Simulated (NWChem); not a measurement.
|  | SMILES | formula | geometry optimised at |
|---|---|---|---|
| A | Br[C@@H](C)Cl | C2H4BrCl | PBE0/def2-SVP |
| B | [SiH3]/C=C\Cl | C2H5ClSi | PBE0/def2-SVP |
| C | C([SiH2][SiH3])=O | CH6OSi2 | PBE0/def2-SVP |
| D | [SiH]S | SiH2S, singlet | PBE-D3(BJ)/def2-SVP |

Question: Rank by dipole moment, lowest first, as NWChem gives it at BHandHLYP/def2-SVP. Flexible species stand in one conformer each, which need not be the lowest.

Answer: D (0.81 D), B (1.40 D), A (1.99 D), C (2.26 D)
